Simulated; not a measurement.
All-electron atom: Po in [Hg] 6p3 7s1 (not the ground configuration). Method: Dirac Kohn-Sham, BLYP, spin-unpolarised, spherical densities, point nucleus; open shells are shared between the two j in proportion to 2j + 1; computed with a radial shooting solver on a logarithmic mesh with Libxc functionals.

Radial electron density D(r) = 4 pi r^2 rho(r):

r (bohr)   D(r) (e/bohr)
0.0005966          6.855
0.0008282          11.06
0.001159           17.79
0.001609           27.66
0.002251           42.19
0.003125           61.10
0.004339           83.63
0.006071           106.5
0.008428           121.8
0.01179            123.6
0.01637            114.2
0.02273            111.1
0.0318             132.2
0.04415            157.4
0.06178            146.0
0.08576            126.2
0.119              146.7
0.1666             131.1
0.2313             87.45
0.3236             102.0
0.4492             75.83
0.6236             35.70
0.8727             26.14
1.211              14.89
1.695              6.293
2.353              2.866
3.267              1.092
4.571             0.3939
6.346             0.1967
8.88             0.06603
12.33           0.009166
17.11          0.0003916

D(r) has 4 maxima, at r = 0.0104, 0.0478, 0.133, 0.340 bohr, and minima at 0.0205, 0.0851, 0.241 bohr, inside which lie 2.03, 11.02, 30.08 electrons.

Timing: the run behind this took 0.19 s of wall time on one thread (processor not recorded).
